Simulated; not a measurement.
`S[SiH2][SiH2]CCl` + `C#CB(C)C` → `C[SiH2][SiH2]S` + `C#CB(C)CCl`  (redistribution)

Isolated molecules relaxed with PBE0-D4/def2-TZVP; ΔE leaves out vibrations. CBS: MP2 limit from def2 TZ/QZ plus the TZ coupled-cluster correction, frozen cores. Each species was taken in one conformer, which may not be the lowest.

```tsv
species	SCS-MP2/def2-TZVPP energy (Eh)
`S[SiH2][SiH2]CCl`	-1477.72965
`C#CB(C)C`	-181.01369
`C[SiH2][SiH2]S`	-1018.63640
`C#CB(C)CCl`	-640.11126
```

Work out ΔE.

ΔE = (-1018.63640) + (-640.11126) − (-1477.72965) − (-181.01369) = -0.00432 Eh = -11.3 kJ/mol. CCSD(T)/CBS gives -8.9 kJ/mol.

Largest T1 diagnostic among the species: 0.012.

The D4 term adds −3.6 kJ/mol with B3LYP and −2.1 kJ/mol with PBE0; it sums over pairs of atoms, weighted by their polarisabilities, and B3LYP, whose exchange is more repulsive, gets the larger term. In def2-TZVPP, CCSD(T) changes the Hartree–Fock value by −6.4 kJ/mol (the triples alone add −1.4 kJ/mol) and MP2 changes it by −7.8 kJ/mol.

B3LYP here is the variant with VWN-RPA as its local correlation; programs differ in this.

Wall-clock times of runs on species here (12 atoms): PBE0-D4/def2-TZVPP single point (4 runs), 3.7 to 4.3 s each; CCSD(T)/def2-TZVPP single point (4 runs), 2.1 to 4.9 min each. They ran on 4 threads of Arm Neoverse V1 or Arm Neoverse V2 (where recorded). Some hosts were shared with other jobs. The program was a development build.
